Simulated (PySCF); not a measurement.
Bonds (- single, = double, # triple, : aromatic): C1-C2 1.516 Å, C2=O3 1.207 Å, C2-N4 1.360 Å, N4=C5 1.258 Å, C5-C6 1.447 Å, C6=C7 1.331 Å, C7-F8 1.334 Å. C1 carries H9, H10, H11; C5 carries H12; C6 carries H13; C7 carries H14. Stereochemistry as in CC(=O)/N=C/C=C\F.

Theory: geometry: GFN2-xTB, GIAO PBE0/pcSseg-1 shieldings, in PySCF 2.14.0 with density-fitted response routines (single conformer, non-relativistic, averaged over atoms made equivalent by symmetry, fast rotation or ring inversion, no solvent).

Referencing at the same level of theory: 13C (σref 186.93) and 1H (σref 31.72) vs TMS; H2O for 17O (σref 336.08); 15N (σref 267.73) vs NH3; 19F (σref 170.95) vs CFCl3.

```tsv
atoms	nucleus	count	Hirshfeld charge	δ (ppm)
O3	17O	1	-0.28	516.3
C2	13C	1	0.18	179.5
C5	13C	1	0.06	?
H12	1H	1	0.05	?
C1	13C	1	-0.13	27.2
F8	19F	1	-0.06	-110.0
H14	1H	1	0.07	7.36
N4	15N	1	-0.12	?
C7	13C	1	0.07	?
H13	1H	1	0.06	5.71
C6	13C	1	-0.07	120.7
H9/H10/H11	1H	3	0.05	2.08
```

Complete the table.

## Answers


- C7: 170.1 ppm, alkene CH
- C5: 147.1 ppm, C=N carbon
- H12: 8.38 ppm, hydrogen on a C=N carbon
- N4: 405.7 ppm, imine nitrogen

Shifts are as computed. Against solution values, carbons near 30 ppm lie about +3 ppm off and those near 130 ppm about +5 ppm. Of 1211 compounds with measured shifts, 218 miss one by over three times the rms of a fit or turn the order of signals round; such compounds aren't used in these exercises. Unscaled 19F shifts against computed CFCl3 carry errors that often reach 10 to 50 ppm. Unscaled 17O shifts of doubly bonded oxygen tend to come out too high, by tens of ppm or more. Experimental scales use liquid or dissolved standards, which lie at an offset from isolated NH3 (liquid NH3: subtract about 20 ppm) and H2O (liquid H2O: subtract about 36 ppm). Unscaled 15N shifts of sp2 nitrogen come out 20 to 40 ppm too high even then.

Time and hardware: the PBE0/pcSseg-1 NMR shielding run behind this (14 atoms in its input) took 25 s (wall time) on one thread of Arm Neoverse V1, with a peak memory of 0.73 GiB. The host was shared with other jobs, which can slow a run.
